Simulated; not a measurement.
Hf2+, configuration [Xe] 4f14 5d2.

Calculated with a radial shooting solver on a logarithmic mesh with Libxc functionals: scalar-relativistic Kohn-Sham, PBE, spin-polarised, spherical densities, finite nucleus; open shells are filled with parallel spins first (spin-orbit coupling, left out, can overturn this in heavy ions); Fermi nuclear charge, rms radius 5.347 fm.

Energy parts (hartree):
| part | energy |
|---|---|
| total | -15075.3743 |
| kinetic | 16512.3247 |
| electron-nucleus | -37147.5602 |
| Hartree | 5867.0989 |
| exchange-correlation | -307.2377 |

Orbitals (lengths in bohr, moments of r in powers of bohr; r(90%) holds 90 % of the orbital's charge):
orbital  occ.  eigenvalue (hartree)   <1/r>  r(90%)
1s up       1             -2399.014   83.78  0.0345
1s down     1             -2399.014   83.78  0.0345
2s up       1             -410.7579   19.56   0.125
2s down     1             -410.7555   19.56   0.125
2p up       3             -360.8153   17.85   0.117
2p down     3             -360.8134   17.85   0.117
3s up       1             -94.01838   7.238   0.306
3s down     1             -94.01829   7.238   0.306
3p up       3             -79.09153   6.712   0.312
3p down     3             -79.09132   6.712   0.312
3d up       5             -61.40399   6.350   0.293
3d down     5             -61.40280   6.350   0.293
4s up       1             -19.38131   3.066   0.672
4s down     1             -19.38004   3.066   0.673
4p up       3             -14.48291   2.792   0.724
4p down     3             -14.48182   2.792   0.724
4d up       5              -8.14700   2.475   0.804
4d down     5              -8.14551   2.476   0.804
4f up       7              -1.17269   1.914    1.15
4f down     7              -1.16596   1.922    1.14
5s up       1              -3.02579   1.169    1.64
5s down     1              -2.99768   1.175    1.63
5p up       3              -1.87678  0.9725    1.97
5p down     3              -1.83630  0.9807    1.96
5d up       2              -0.63695  0.6108    3.28
5d down     0              -0.58009  0.6142    3.27

The highest occupied level is 5d up at -17.332 eV. The electron density at the nucleus is 1.282e+06 e/bohr^3 (large components only). Spin moment in Bohr magnetons: 2. The density falls to 0.001 e/bohr^3 at r = 3.70 bohr.

The run behind this needed 0.27 s on one thread (processor not recorded).
